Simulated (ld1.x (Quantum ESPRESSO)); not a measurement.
## cobalt (Co): RRKJ pseudisation with LDA (PZ), non-relativistic reference atom.

ld1.x (Quantum ESPRESSO) 7.5 input, shortened:

```
&input
   title='Co', zed=27., rel=0, dft='PZ', iswitch=3,
   config='[Ar] 3d7 4s1.5 4p0'
 /
 &inputp
   pseudotype=2, tm=.false., lloc=-1, rcloc=1.20,
   nlcc=.false.
 /
3
3S  1  0   2.00   0.00  1.25  1.25  0.0
3P  2  1   6.00   0.00  1.25  1.25  0.0
3D  3  2   7.00   0.00  0.95  0.95  0.0
 &test
   configts(1)='3s2 3p6 3d7 4s1.5 4p0'
 /
```

Occupied shells without a wave of their own: 4s. They enter only through the test configuration that unscreens the potential.

(1) Estimate the cutoffs (Ry, on a coarse ladder) from which the occupation-weighted sum of valence levels, in a spherical-Bessel basis at the reference potential, stays within 10 and 1 mRy of its value at 400 Ry.

(2) What does a ghost test show?

(3) Which valence shell sets the plane-wave cutoff?

(4) Tests: 3s2 3p6 3d7 4s2 4p0; 3s2 3p6 3d7 4s1 4p0; 3s2 3p6 3d7 4s0 4p0; 3s1 3p6 3d7 4s2 4p0; 3s2 3p6 3d6 4s2 4p1; 3s2 3p6 3d7 4s1 4p1; 3s2 3p6 3d5 4s0 4p0. Which has the largest error in its energy relative to the reference configuration, and how large is it?

Answers

(1) 180 Ry and 260 Ry.

(2) No extra level below or beside the all-electron valence levels (s, p, d, f tested).

(3) 3d: its level needs 180 Ry to come within 1 mRy, against 80 Ry for 3p.

(4) 3s1 3p6 3d7 4s2 4p0, with -83 meV (all-electron minus pseudo) on +103.85 eV.

The calculation behind this took 1.5 s on one thread (processor not recorded).
